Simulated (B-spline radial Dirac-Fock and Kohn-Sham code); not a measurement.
## X-ray scattering factor of Ra³⁶⁺

System: the Ra³⁶⁺ ion, [Kr] 4d10 4f6.

Method: relativistic Hartree-Fock (Dirac-Fock) wave functions, averaged over the configuration. Computed with a radial B-spline solver. f₀ is the Fourier transform of the spherical electron density, S the Waller-Hartree incoherent function, and s = sin θ/λ. The electron scattering factor follows from the Mott-Bethe formula f_e = 0.023934 Å⁻¹·(Z − f₀)/s².

| s (Å⁻¹) | f₀ | S | f_e (Å) |
| --- | --- | --- | --- |
| 0 | 52.000 | 0.000 | – |
| 0.08 | 51.821 | 0.133 | 135.299 |
| 0.1 | 51.720 | 0.208 | 86.831 |
| 0.12 | 51.598 | 0.299 | 60.503 |
| 0.14 | 51.454 | 0.406 | 44.627 |
| 0.17 | 51.198 | 0.595 | 30.478 |
| 0.2 | 50.895 | 0.818 | 22.202 |
| 0.24 | 50.421 | 1.166 | 15.615 |
| 0.29 | 49.718 | 1.677 | 10.895 |
| 0.35 | 48.727 | 2.390 | 7.673 |
| 0.42 | 47.387 | 3.342 | 5.510 |
| 0.5 | 45.648 | 4.554 | 4.055 |
| 0.59 | 43.484 | 6.031 | 3.061 |
| 0.71 | 40.373 | 8.101 | 2.261 |
| 0.85 | 36.612 | 10.541 | 1.702 |
| 1.01 | 32.415 | 13.235 | 1.304 |
| 1.21 | 27.679 | 16.356 | 0.986 |
| 1.44 | 23.246 | 19.590 | 0.747 |
| 1.72 | 19.363 | 23.094 | 0.555 |
| 2.06 | 16.364 | 26.812 | 0.404 |
| 2.46 | 14.122 | 30.466 | 0.292 |
| 2.93 | 12.056 | 33.840 | 0.212 |
| 3.5 | 9.768 | 36.912 | 0.153 |

f₀ starts at the number of electrons, 52, and has fallen to half at s ≈ 1.30 Å⁻¹. The sum of ⟨r²⟩ over the electrons is 3.808 bohr². For an ion f_e diverges as s goes to zero, because of the net charge.
